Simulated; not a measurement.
Isolated molecules relaxed with PBE0-D4/def2-TZVP; ΔE leaves out vibrations. CCSD(T)/CBS is the MP2 limit (def2-TZVPP, def2-QZVPP) plus CCSD(T) − MP2 in def2-TZVPP, frozen cores. Functionals use def2-TZVPP. For Ge outer-core shells are correlated without core-valence functions, which leaves a few kJ/mol of doubt a bond. Scalar relativity is left out up to krypton. Each species was taken in one conformer, which may not be the lowest.

`C=N[CH](F)[GeH3]` + `OC#C[SiH3]` → `[SiH3]C#C[O][GeH3]` + `C=NCF`  (ligand exchange at a Ge–C bond)

Q: Is it downhill or uphill in electronic energy at CCSD(T)/CBS, and by how much? (Estimate.)

A: Computed: Downhill: ΔE = -0.87 eV.

Q: What do these levels give: r2SCAN-D4, PBE0-D4, ωB97M-V, B2PLYP, CCSD/def2-TZVPP, HF/CBS(def2)? (Best estimate.)

A: The calculation gave: r2SCAN-D4 -0.90, PBE0-D4 -0.84, ωB97M-V -0.87, B2PLYP -0.96, CCSD/def2-TZVPP -0.92, HF/CBS(def2) -1.16 eV.

Largest T1 diagnostic among the species: 0.013.

From PBE to PBE0 (25 % exact exchange), in def2-TZVPP and without D4, ΔE moves by −0.04 eV. In def2-TZVPP, CCSD(T) changes the Hartree–Fock value by +0.24 eV (the triples alone add +0.02 eV) and MP2 changes it by +0.21 eV.

Wall times of runs on species here (8 to 11 atoms): PBE0-D4/def2-TZVPP single point (4 runs), 1.7 to 4.1 s each; PBE0-D4/def2-TZVP vibrational analysis (2 runs), 68 to 81 s each. They ran on 2 to 4 threads of various Arm Neoverse and Intel Xeon processors (where recorded). Some hosts were shared with other jobs. The program was a development build.
